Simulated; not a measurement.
Reactions of `BS[SiH3]`.

Gas-phase electronic energies from the program, PBE0-D4/def2-TZVP geometries. CBS: MP2 limit from def2 TZ/QZ plus the TZ coupled-cluster correction, frozen cores. This one scheme is used for every species. DFT in def2-TZVPP. B3LYP here is the variant with VWN-RPA as its local correlation; programs differ in this. Elements past krypton have def2 core potentials. For As, Sn outer-core shells are correlated without core-valence functions, which leaves a few kJ/mol of doubt a bond. Scalar relativity is left out up to krypton. Each species was taken in one conformer, which may not be the lowest. Close contacts that the SMILES don't draw, and that count in the energies: H···B 1.36 Å in `B[As](C)[SiH3]`.

```tsv
reaction	ωB97M-V (kJ/mol)	B3LYP-D4 (kJ/mol)	MP2/CBS(def2) (kJ/mol)
`BS[SiH3]` + `C[AsH][SiH3]` → `B[As](C)[SiH3]` + `[SiH3]S`	51	62	40
`BS[SiH3]` + `BCl` → `[SiH3]BCl` + `BS`	68	64	78
`BS[SiH3]` + `O[CH2][SnH3]` → `O[CH]([SiH3])[SnH3]` + `BS`	53	54	57
`BS[SiH3]` + `N[SiH2][SiH3]` → `BS[SiH2][SiH2][SiH3]` + NH₃	28	22	26
`BS[SiH3]` + `[OH][Sn][Cl]` → `[SiH3][O][Sn][Cl]` + `BS`	-64	-68	-62
`BS[SiH3]` + `[SiH3][NH][AlH][Cl]` → `[SiH3][N]([SiH3])[AlH][Cl]` + `BS`	-8	-8	-6
```

(1) Give the CCSD(T)/CBS values in the same order. (Best estimate.)

Largest T1 diagnostic: 0.017, for `[OH][Sn][Cl]`.

Results:

(1) The calculation gave: 49, 68, 54, 22, -64, -8 kJ/mol.

Wall times of runs on species here: PBE0-D4/def2-TZVP vibrational analysis (13 runs), 3.1 s to 5.1 min each. They ran on 2 to 4 threads of various AMD EPYC, Arm Neoverse and Intel Xeon processors (where recorded), plus one NVIDIA H100 GPU for one of the runs. Some shared hosts and GPUs; development build.
